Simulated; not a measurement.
Vertical singlet–triplet gap (eV) of eight silicon and germanium compounds: PBE beside CAM-B3LYP, computed with an electronic-structure code for isolated molecules in the bases named; differences from unrounded values. The eight are the first of their class met in an unordered collection, after screening for sound electronic states; none was chosen by its value. Functionals give these values as differences of separate SCF runs (ΔSCF), EOM-CCSD as a root; each molecule has one DFT geometry for both levels.

```csv
molecule,basis,CAM-B3LYP
"C₃H₉ClOSi, SMILES C(CC[SiH2]Cl)O",def2-SVPD,7.25
"silylmethoxysilane (CH8OSi2), SMILES [SiH3]CO[SiH3]",def2-SVPD,6.40
"methyl(methylsilylmethoxy)silane (C3H12OSi2), SMILES [SiH2](C)OC[SiH2]C",def2-SVPD,7.18
"C2H7NSi2, SMILES [SiH3][C@H]1N=C[SiH2]1",def2-SVPD,3.39
"H9NSi3, SMILES [SiH3]N[SiH2][SiH3]",def2-SVPD,5.75
"C2H10OSi3, SMILES [SiH3][C@@H]1[SiH2][Si@H](O)C1",def2-SVPD,5.33
"C2H12Si4, SMILES C1[SiH2][SiH2]C[SiH]1[SiH3]",def2-SVPD,5.87
"C3H7NSi, SMILES N1=C([SiH2]C1)C",def2-SVPD,3.63
```

Question: Estimate the PBE values and say how PBE differs from CAM-B3LYP over the set. (Estimate from the structure and the level; the computed values follow.)

Answer: 
```json
[
 {"molecule": "C₃H₉ClOSi, SMILES C(CC[SiH2]Cl)O", "PBE": "6.05", "difference": "-1.20"},
 {"molecule": "silylmethoxysilane (CH8OSi2), SMILES [SiH3]CO[SiH3]", "PBE": "5.52", "difference": "-0.88"},
 {"molecule": "methyl(methylsilylmethoxy)silane (C3H12OSi2), SMILES [SiH2](C)OC[SiH2]C", "PBE": "6.20", "difference": "-0.98"},
 {"molecule": "C2H7NSi2, SMILES [SiH3][C@H]1N=C[SiH2]1", "PBE": "3.27", "difference": "-0.12"},
 {"molecule": "H9NSi3, SMILES [SiH3]N[SiH2][SiH3]", "PBE": "4.99", "difference": "-0.76"},
 {"molecule": "C2H10OSi3, SMILES [SiH3][C@@H]1[SiH2][Si@H](O)C1", "PBE": "4.74", "difference": "-0.59"},
 {"molecule": "C2H12Si4, SMILES C1[SiH2][SiH2]C[SiH]1[SiH3]", "PBE": "5.32", "difference": "-0.55"},
 {"molecule": "C3H7NSi, SMILES N1=C([SiH2]C1)C", "PBE": "3.50", "difference": "-0.13"}
]
```
PBE lies below CAM-B3LYP in 8 and above it in 0 of the eight; the mean signed difference is -0.65 and the largest -1.20 eV.
